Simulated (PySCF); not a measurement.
3,6-dihydro-2H-pyran (C₅H₈O), SMILES C1=CCOCC1. Atoms are numbered in the order given.

```xyz
14

C      0.1423     1.4123    -0.3021
C      1.2481     0.6664    -0.2013
C      1.1861    -0.8179     0.0401
O     -0.1119    -1.3523    -0.0856
C     -1.1013    -0.5626     0.5427
C     -1.2250     0.8030    -0.1332
H      0.2159     2.4857    -0.5040
H      2.2431     1.1151    -0.2886
H      1.6120    -1.0482     1.0435
H      1.8161    -1.3493    -0.6936
H     -2.0419    -1.1299     0.4816
H     -0.8591    -0.4225     1.6171
H     -1.8728     1.4644     0.4682
H     -1.7191     0.6962    -1.1166
```
Charge 0, spin multiplicity 1.

The structure is a stationary point at B3LYP-D3(BJ)/def2-SVP. One conformer was computed; it need not be the lowest.

Level of theory: PBE/def2-TZVP (PySCF).

Atomic charges (e):

| atom | IAO | meta-Löwdin |
|---|---|---|
| C1 | -0.16 | -0.13 |
| C2 | -0.18 | -0.15 |
| C3 | -0.07 | -0.01 |
| O4 | -0.38 | -0.37 |
| C5 | -0.06 | -0.01 |
| C6 | -0.29 | -0.22 |
| H7 | 0.15 | 0.12 |
| H8 | 0.15 | 0.12 |
| H9 | 0.13 | 0.10 |
| H10 | 0.16 | 0.13 |
| H11 | 0.15 | 0.12 |
| H12 | 0.11 | 0.09 |
| H13 | 0.15 | 0.12 |
| H14 | 0.15 | 0.12 |

Problem. Give the Mayer and Wiberg (Löwdin basis) orders of the bonds. (Estimate from the structure and the level; the computed values follow.)

Solution. 
| bond | Mayer | Wiberg |
|---|---|---|
| C1–C2 | 1.92 | 2.02 |
| C2–C3 | 1.01 | 1.24 |
| C3–O4 | 1.06 | 1.49 |
| O4–C5 | 1.03 | 1.48 |
| C1–C6 | 1.02 | 1.23 |
| C5–C6 | 1.03 | 1.23 |
| C1–H7 | 0.95 | 0.83 |
| C2–H8 | 0.94 | 0.83 |
| C3–H9 | 0.94 | 0.85 |
| C3–H10 | 0.94 | 0.86 |
| C5–H11 | 0.95 | 0.87 |
| C5–H12 | 0.95 | 0.86 |
| C6–H13 | 0.93 | 0.83 |
| C6–H14 | 0.92 | 0.83 |
